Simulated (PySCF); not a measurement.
This PySCF input asks for the NMR shieldings of TiCp*Br3 (SMILES C[c]12->[Ti+]345([Br])([Br])([Br])<-[c]1(C)[c]->3(C)[c-]->4(C)[c]->52C); the geometry comes from PBE0-D3(BJ)/def2-SVP.

```python
import basis_set_exchange as bse
import numpy as np
from pyscf import gto, dft
from pyscf.prop import nmr

atoms = """
Ti    0.100092    0.005497   -1.669386
C    -1.479105   -2.270315    0.399892
C    -0.673434   -1.022419    0.291618
C     0.747563   -0.936865    0.354995
C     1.680021   -2.100870    0.383741
C     1.104805    0.444041    0.400292
C     2.470993    1.005037    0.600699
C    -0.093398    1.210167    0.324201
C    -0.168010    2.696117    0.417949
C    -1.192451    0.303221    0.241128
C    -2.637713    0.659112    0.143798
H    -1.667385   -2.491265    1.464136
H    -0.960160   -3.131610   -0.040010
H    -2.449027   -2.173954   -0.104909
H     2.687732   -1.814684    0.056458
H     1.331521   -2.903266   -0.282318
H     1.752953   -2.517975    1.401685
H     2.613546    1.937434    0.037714
H     2.628615    1.226792    1.669476
H     3.249741    0.302980    0.278335
H     0.650751    3.179181   -0.132810
H    -0.094246    3.007786    1.473234
H    -1.111808    3.081417    0.012803
H    -2.773804    1.674372   -0.250034
H    -3.118891    0.605692    1.134339
H    -3.172521   -0.029313   -0.526077
Br    2.301139   -0.006082   -2.552712
Br   -0.924440    1.851994   -2.745519
Br   -0.922617   -1.834420   -2.752189
"""
names = {"Ti": "pcSseg-2", "C": "pcSseg-1", "H": "pcSseg-1", "Br": "pcSseg-1"}
basis = {el: gto.basis.parse(bse.get_basis(n, elements=[el], fmt="nwchem")) for el, n in names.items()}
mol = gto.M(atom=atoms, basis=basis, charge=0, verbose=0)
mf = dft.RKS(mol, xc="PBE0")
mf.grids.level = 2
mf.grids.alignment = dft.numint.BLKSIZE   # the property module wants whole blocks of grid points
mf.conv_tol = 1e-9
mf.kernel()

calc = nmr.RKS(mf)   # GIAO
C = mf.mo_coeff
Co = C[:, mf.mo_occ > 0]
resp = mf.gen_response(singlet=True, hermi=2)
def vind(x):   # induced exchange potential for any number of trial vectors
    d = np.einsum("pi,xij,qj->xpq", C, 2 * x.reshape(-1, C.shape[1], Co.shape[1]), Co, optimize=True)
    return np.einsum("xpq,pi,qj->xij", resp(d - d.transpose(0, 2, 1)), C, Co, optimize=True).ravel()
mo1, _ = nmr.rhf.solve_mo1(calc, with_cphf=vind)
sigma = calc.kernel(mo1)
for i, s in enumerate(sigma):   # ppm
    w = np.linalg.eigvalsh((s + s.T) / 2)
    print("%2d %-2s iso %8.1f  s11 %8.1f  s22 %8.1f  s33 %8.1f" % (i, mol.atom_pure_symbol(i), w.mean(), *w))
```

Q: What does it print?

A: 
```
 0 Ti iso   -934.3  s11   -990.4  s22   -929.8  s33   -882.6
 1 C  iso    165.9  s11    150.0  s22    170.5  s33    177.2
 2 C  iso     49.8  s11    -10.5  s22     17.8  s33    142.0
 3 C  iso     42.9  s11    -14.9  s22      0.8  s33    142.9
 4 C  iso    167.8  s11    151.9  s22    173.3  s33    178.3
 5 C  iso     47.2  s11    -12.2  s22     12.2  s33    141.8
 6 C  iso    166.5  s11    149.5  s22    172.1  s33    178.0
 7 C  iso     46.5  s11    -12.4  s22     10.1  s33    141.8
 8 C  iso    166.7  s11    149.5  s22    172.7  s33    177.9
 9 C  iso     43.4  s11    -14.8  s22      2.4  s33    142.6
10 C  iso    167.4  s11    151.1  s22    173.2  s33    177.9
11 H  iso     29.3  s11     25.0  s22     25.7  s33     37.1
12 H  iso     28.6  s11     25.9  s22     27.2  s33     32.5
13 H  iso     28.6  s11     25.8  s22     27.4  s33     32.6
14 H  iso     28.7  s11     24.2  s22     29.0  s33     32.9
15 H  iso     29.2  s11     24.7  s22     29.2  s33     33.6
16 H  iso     29.4  s11     24.9  s22     26.1  s33     37.1
17 H  iso     28.9  s11     25.6  s22     27.8  s33     33.2
18 H  iso     29.3  s11     24.9  s22     26.0  s33     37.1
19 H  iso     28.3  s11     24.9  s22     27.9  s33     32.1
20 H  iso     28.9  s11     25.5  s22     28.0  s33     33.3
21 H  iso     29.3  s11     24.8  s22     26.1  s33     37.1
22 H  iso     28.3  s11     24.6  s22     28.1  s33     32.1
23 H  iso     28.6  s11     24.2  s22     28.7  s33     32.7
24 H  iso     29.4  s11     24.9  s22     26.1  s33     37.1
25 H  iso     29.1  s11     24.9  s22     29.0  s33     33.5
26 Br iso   1209.9  s11    -75.3  s22   1420.0  s33   2285.1
27 Br iso   1207.8  s11    -92.4  s22   1432.7  s33   2283.2
28 Br iso   1190.7  s11     -5.4  s22   1340.7  s33   2236.9
```

These numbers come from an equivalent density-fitted implementation of the same equations, which agrees with the script to about 0.01 ppm for H and up to a few tenths of a ppm for heavy atoms, so last digits may differ.

Q: Turn these shieldings into chemical shifts. Referencing at the same level of theory: 49Ti (σref -940.31) against TiCl4; TMS for 13C (σref 184.41) and 1H (σref 31.27); HBr for 79Br (σref 2584.45).

A: Averaging equivalent atoms: Ti 0: -6; C 2/3/5/7/9: 138.4; C 1/4/6/8/10: 17.5; H 11/12/13/14/15/16/17/18/19/20/21/22/23/24/25: 2.35; Br 26/27/28: 1382 ppm. 

Relativistic effects, spin–orbit coupling among them, are left out; they matter for Br and for the light atoms bonded to it. The averaged Br atoms aren't alike in the static structure (σ from 1191 to 1210 ppm); the average presumes fast exchange among these sites.

Size and cost of the density-fitted run: 441 basis functions; peak memory 4.8 GiB.

Time and hardware: the PBE0/pcSseg-1 Ti:pcSseg-2 NMR shielding run behind this (29 atoms in its input) took 3 min of wall time on 2 threads of Intel Xeon 6975P-C. The host was shared with other jobs, which can slow a run.
